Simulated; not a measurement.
Reaction: BH3 (SMILES B) → BH3 (parent SMILES B, triplet)
Each species at its own B3LYP-D3(BJ)/def2-TZVP minimum.

Wanted: adiabatic triplet-singlet gap (electronic), in kcal/mol. UHF or UKS for unpaired electrons; spin-orbit terms are left out. CBS(X,Y): correlation extrapolated as X^-3, Hartree-Fock from the larger set (Q,5: extrapolated as (X+1)exp(-9√X)). A bracket is a step between two methods taken in the basis named. Functionals run without relativity, which enters their misses. Double hybrids freeze cores in their MP2 part. 'core' is core correlation in cc-pwCVTZ, 'X2C' scalar relativity in cc-pVTZ-DK, both at CCSD(T). Full CI freezes restricted core orbitals, also for open shells; the composite that ends in it estimates full CI at the basis-set limit. The spin of H3B (parent SMILES B, triplet) was assumed, and the state is the lowest solution found for it.

CCSD(T)/CBS(cc-pVQZ,cc-pV5Z) + [CCSDT(Q) - CCSD(T)]/cc-pVQZ + [FCI - CCSDT(Q)]/cc-pVDZ + core + X2C gives 88.6 kcal/mol.

**Question.** How far off this value is PBE/def2-TZVPD, in which direction, and which of these levels come nearer: r2SCAN/def2-TZVPD, PBE0/def2-TZVPD, wB97M-V/def2-TZVPD, B2PLYP/def2-TZVPD, CCSD(T)/CBS(cc-pVQZ,cc-pV5Z) + core + X2C?

**Answer.** PBE gives 78.8 kcal/mol, 9.8 kcal/mol below it. Differences of the others: r2SCAN/def2-TZVPD -11.0; PBE0/def2-TZVPD -7.6; wB97M-V/def2-TZVPD -0.1; B2PLYP/def2-TZVPD 0.1; CCSD(T)/CBS(cc-pVQZ,cc-pV5Z) + core + X2C 0.1 kcal/mol. Nearer than PBE: PBE0/def2-TZVPD, wB97M-V/def2-TZVPD, B2PLYP/def2-TZVPD, CCSD(T)/CBS(cc-pVQZ,cc-pV5Z) + core + X2C.
